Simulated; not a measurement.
The numbers below are computed, except where a source is named.
All-electron atom: Mc in [Rn] 5f14 6d10 7s2 7p3 (a chosen configuration; the ground configuration is not known).

Level of theory: scalar-relativistic Kohn-Sham, PBE, spin-polarised, spherical densities, point nucleus; open shells are filled with parallel spins first (spin-orbit coupling, left out, can overturn this in heavy ions) (a radial shooting solver on a logarithmic mesh with Libxc functionals).

Energy parts (hartree):
total: -50657.7528
kinetic: 70741.3047
electron-nucleus: -138445.1833
Hartree: 17768.2556
exchange-correlation: -722.1298

Orbitals (lengths in bohr, moments of r in powers of bohr; <r^-3> diverges for s and p1/2):
| orbital | occ. | eigenvalue (hartree) | <r^-3> |
|---|---|---|---|
| 1s up | 1 | -7687.959 | - |
| 1s down | 1 | -7687.959 | - |
| 2s up | 1 | -1588.444 | - |
| 2s down | 1 | -1588.444 | - |
| 2p up | 3 | -1154.162 | 132900 |
| 2p down | 3 | -1154.161 | 132900 |
| 3s up | 1 | -428.2873 | - |
| 3s down | 1 | -428.2869 | - |
| 3p up | 3 | -313.2358 | 35430 |
| 3p down | 3 | -313.2353 | 35430 |
| 3d up | 5 | -250.1962 | 2961 |
| 3d down | 5 | -250.1959 | 2961 |
| 4s up | 1 | -124.1913 | - |
| 4s down | 1 | -124.1907 | - |
| 4p up | 3 | -87.16257 | 10410 |
| 4p down | 3 | -87.16198 | 10410 |
| 4d up | 5 | -63.21148 | 823.6 |
| 4d down | 5 | -63.21087 | 823.6 |
| 4f up | 7 | -41.48762 | 193.3 |
| 4f down | 7 | -41.48704 | 193.3 |
| 5s up | 1 | -33.27469 | - |
| 5s down | 1 | -33.27359 | - |
| 5p up | 3 | -20.91322 | 3036 |
| 5p down | 3 | -20.91223 | 3036 |
| 5d up | 5 | -12.09750 | 214.3 |
| 5d down | 5 | -12.09622 | 214.3 |
| 5f up | 7 | -4.09625 | 38.13 |
| 5f down | 7 | -4.09446 | 38.13 |
| 6s up | 1 | -6.58358 | - |
| 6s down | 1 | -6.58061 | - |
| 6p up | 3 | -3.14214 | 652.5 |
| 6p down | 3 | -3.13968 | 652.7 |
| 6d up | 5 | -0.79262 | 29.34 |
| 6d down | 5 | -0.77988 | 29.98 |
| 7s up | 1 | -0.70456 | - |
| 7s down | 1 | -0.66502 | - |
| 7p up | 3 | -0.17531 | 52.40 |
| 7p down | 0 | -0.11226 | 53.99 |

The highest occupied level is 7p up at -4.770 eV. The density falls to 0.001 e/bohr^3 at r = 4.89 bohr. Summed over all electrons, <r^2> = 94.80 bohr^2, which gives a Langevin (diamagnetic) susceptibility term of -75.1 x 10^-6 cm^3/mol.

The run behind this took 0.42 s of wall time on one thread of Arm Neoverse V2. The host was shared, so the time is rough.
